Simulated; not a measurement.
Reactions of `COC[SiH2]P`.

Calculated with an electronic-structure code (gas phase, PBE0-D4/def2-TZVP geometries, no zero-point term in ΔE). CBS: MP2 limit from def2 TZ/QZ plus the TZ coupled-cluster correction, frozen cores. This one scheme is used for every species, atoms too. Functionals use def2-TZVPP. B3LYP here is the variant with VWN-RPA as its local correlation; programs differ in this. No spin–orbit coupling; open shells (•) take unrestricted orbitals. Spin–orbit coupling would lower the free atoms: a little for C, O, Si. One conformer a species, not always the lowest.

```csv
reaction,B3LYP-D4 (kcal/mol),B2PLYP (kcal/mol),r2SCAN-D4 (kcal/mol),CCSD(T)/CBS(def2) (kcal/mol)
`COC[SiH2]P` → 2 C• + 9 H• + O• + P• + Si•,1140.8,1124.1,1139.0,1138.0
`COC[SiH2]P` + H–F → `F[SiH2]P` + `COC`,-34.7,-36.2,-34.9,-33.4
`COC[SiH2]P` + CH₃SH → `COCSC` + `[SiH3]P`,1.8,2.1,1.2,2.1
`COC[SiH2]P` + H–F → `COC[SiH2]F` + PH₃,-26.2,-27.2,-25.3,-24.3
`COC[SiH2]P` + H₂ → `C[SiH2]P` + CH₃OH,-26.5,-28.2,-27.0,-27.8
`COC[SiH2]P` → `[CH2]` (triplet) + `CO[SiH2]P`,68.5,67.3,64.9,69.5
`COC[SiH2]P` + BH₃ → `B[SiH2]COC` + PH₃,9.0,9.0,8.9,9.5
`COC[SiH2]P` + `CCO` → `CCO[SiH2]P` + `COC`,-25.9,-26.4,-25.4,-25.3
`COC[SiH2]P` + H₂S → `COCS` + `[SiH3]P`,4.6,4.4,4.1,5.2
`COC[SiH2]P` → `C[Si](C)(O)P`,-67.6,-68.5,-70.1,-70.6
```

Largest T1 diagnostic: 0.013, for `[SiH3]P`.

Wall-clock times of runs on species here (2 to 14 atoms): PBE0-D4/def2-TZVPP single point (21 runs), 0.05 to 4.2 s each; PBE0-D4/def2-TZVP vibrational analysis (15 runs), 0.15 s to 3.8 min each. They ran on 2 to 4 threads of various AMD EPYC, Arm Neoverse and Intel Xeon processors (where recorded). Some hosts were shared, so the times are rough. The program was a development build.
